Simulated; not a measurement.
Spin states of H2Sn ([SnH2]). Each multiplicity (1, 3) was relaxed separately, from its own r2SCANh/def2-TZVP with def2 ECPs geometry; that of the singlet:

```xyz
3

Sn     0.0155     0.8315    -0.0011
H     -1.2598    -0.3924     0.0001
H      1.2443    -0.4390     0.0011
```

Charge 0. Energies are electronic, without zero-point terms. Only these multiplicities were tried. The multiplicity alone is fixed; the spatial state is the one that the search reached.

What spin state does frozen-core CCSD(T)/def2-TZVP with def2 ECPs (restricted for the singlet, unrestricted otherwise) prefer here?

Singlet < triplet. The singlet lies lowest; the triplet follows 26.1 kcal/mol above it.

| state | ΔE (kcal/mol) | <S²> of the reference | point group | bonding | Hessian |
|---|---|---|---|---|---|
| singlet | 0.0 | 0.00 | C2v | same bonds | minimum |
| triplet | 26.1 | 2.01 | C2v | same bonds | minimum |

- singlet: Distances (Å): Sn1–H2 1.761, Sn1–H3 1.761; angles (°): H2–Sn1–H3 91.0.
- triplet: Distances (Å): Sn1–H2 1.705, Sn1–H3 1.705; angles (°): H2–Sn1–H3 119.4.

Frozen orbitals beyond the core potentials: 4. Spin–orbit coupling is left out, which matters for heavy atoms.
singlet: The log notes that the restricted HF determinant, a minimum among restricted ones, is lowered by spin polarisation, as is common in HF with low-lying triplets, stretched bonds or diradicals.
